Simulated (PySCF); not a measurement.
## Finite-field polarisability of Br⁺ (bromine, charge +1)

[Ar] 3d10 4s2 4p4, high-spin 3P determinant. Computed with PySCF 2.14 in aug-cc-pwCVTZ-PP with ECP10MDF, with scalar relativity through the core potential. Frozen: 3s2 3p6 3d10. Energy changes in a uniform field (μhartree):

```
axis  F (au)        HF       MP2      CCSD   CCSD(T)
   x  0.0041  -101.412  -101.410  -101.171  -101.283
   x  0.0082  -405.707  -405.706  -404.749  -405.201
   y  0.0039   -97.709   -98.562   -98.369   -98.615
   y  0.0078  -390.952  -394.372  -393.598  -394.583
```

By symmetry the remaining axis equals x.

Problem. Derive α along x at CCSD(T) from the two fields.

Solution. With ΔE = −αF²/2 − γF⁴/24, α = −(16 ΔE(F) − ΔE(2F))/(6F²) = 12.05 bohr³.

Problem. And the mean polarisability at each level?

Solution. The components xx, yy, zz at CCSD(T) are 12.05, 12.97, 12.05, the third axis being equal by symmetry to one of the two computed. Means: HF 12.33, MP2 12.36, CCSD 12.34, CCSD(T) 12.36 bohr³.
